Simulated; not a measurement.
`C[C@@H]1[O][Ge@@H]1[OH]` → `[GeH3][O]C1CO1`  (isomerisation)

Program: an electronic-structure code. Geometries: PBE0-D4/def2-TZVP. ΔE: electronic, gas phase. CCSD(T)/CBS is the MP2 limit (def2-TZVPP, def2-QZVPP) plus CCSD(T) − MP2 in def2-TZVPP, frozen cores. For Ge outer-core shells are correlated without core-valence functions, which leaves a few kJ/mol of doubt a bond. Scalar relativity is left out up to krypton. One conformer a species, not always the lowest.

```
                  species  MP2/CBS(def2) energy (Eh)
`C[C@@H]1[O][Ge@@H]1[OH]`                -2306.09879
         `[GeH3][O]C1CO1`                -2306.05411
```

(1) Work out ΔE.

Largest T1 diagnostic among the species: 0.014.

## Answers

(1) ΔE = (-2306.05411) − (-2306.09879) = 0.04468 Eh = +117.3 kJ/mol. CCSD(T)/CBS gives +106.2 kJ/mol.

From PBE to PBE0 (25 % exact exchange), in def2-TZVPP and without D4, ΔE moves by −7.4 kJ/mol. In def2-TZVPP, CCSD(T) changes the Hartree–Fock value by +38.5 kJ/mol (the triples alone add +5.8 kJ/mol) and MP2 changes it by +49.6 kJ/mol.

Wall-clock times of runs on species here (11 atoms): PBE0-D4/def2-TZVPP single point (2 runs), 3.1 to 3.2 s each; CCSD(T)/def2-TZVPP single point (2 runs), 4.5 min each. They ran on 4 threads of Arm Neoverse V1 or Arm Neoverse V2. The hosts were shared, and the program was a development build.
